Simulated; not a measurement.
Values are calculated unless marked as measured or tabulated.
Ds, 110 electrons, occupied as [Rn] 5f14 6d9 7s1 (a chosen configuration; the ground configuration is not known).

Code: a radial shooting solver on a logarithmic mesh with Libxc functionals. Model: scalar-relativistic Kohn-Sham, XLYP, spin-polarised, spherical densities, finite nucleus; open shells are filled with parallel spins first (spin-orbit coupling, left out, can overturn this in heavy ions); Fermi nuclear charge, rms radius 6.05 fm (estimated from 0.836 A^(1/3) + 0.57 fm).

Energy parts (eV):
part                       energy
total                 -1215745.50
kinetic                1584055.81
electron-nucleus      -3217778.83
Hartree                 436009.72
exchange-correlation    -18032.20

Orbitals (lengths in bohr, moments of r in powers of bohr):
| orbital | occ. | eigenvalue (eV) | <r^2> |
|---|---|---|---|
| 1s up | 1 | -182941.1 | 0.0001500 |
| 1s down | 1 | -182941.1 | 0.0001500 |
| 2s up | 1 | -36903.05 | 0.002185 |
| 2s down | 1 | -36903.01 | 0.002185 |
| 2p up | 3 | -28091.66 | 0.002232 |
| 2p down | 3 | -28091.62 | 0.002232 |
| 3s up | 1 | -9833.214 | 0.01418 |
| 3s down | 1 | -9833.196 | 0.01418 |
| 3p up | 3 | -7475.759 | 0.01679 |
| 3p down | 3 | -7475.740 | 0.01679 |
| 3d up | 5 | -5986.371 | 0.01431 |
| 3d down | 5 | -5986.343 | 0.01431 |
| 4s up | 1 | -2772.238 | 0.06346 |
| 4s down | 1 | -2772.203 | 0.06346 |
| 4p up | 3 | -2008.828 | 0.07954 |
| 4p down | 3 | -2008.795 | 0.07954 |
| 4d up | 5 | -1441.860 | 0.08580 |
| 4d down | 5 | -1441.821 | 0.08580 |
| 4f up | 7 | -907.3146 | 0.07803 |
| 4f down | 7 | -907.2777 | 0.07802 |
| 5s up | 1 | -699.5951 | 0.2468 |
| 5s down | 1 | -699.5206 | 0.2468 |
| 5p up | 3 | -447.0514 | 0.3293 |
| 5p down | 3 | -446.9816 | 0.3293 |
| 5d up | 5 | -242.7238 | 0.4265 |
| 5d down | 5 | -242.6481 | 0.4264 |
| 6s up | 1 | -118.0850 | 1.060 |
| 6s down | 1 | -117.8325 | 1.057 |
| 5f up | 7 | -55.5669 | 0.6619 |
| 5f down | 7 | -55.4333 | 0.6600 |
| 6p up | 3 | -52.8025 | 1.700 |
| 6p down | 3 | -52.3169 | 1.691 |
| 7s up | 1 | -8.2829 | 7.991 |
| 7s down | 0 | -7.4633 | 8.341 |
| 6d up | 5 | -5.9674 | 4.512 |
| 6d down | 4 | -5.1641 | 4.602 |

The highest occupied level is 6d down at -5.164 eV. The configuration is held as typed, so some empty levels lie below it. Spin moment in Bohr magnetons: 2. The density falls to 0.001 e/bohr^3 at r = 4.46 bohr. The electron density at the nucleus is 3.365e+07 e/bohr^3 (large components only). The spin density at the nucleus is 1214 e/bohr^3 (1s 3, 2s -1, 3s 1, 4s 1, 5s 1, 6s -31, 7s 1240).

The calculation behind this took 0.42 s of wall time on one thread (processor not recorded).
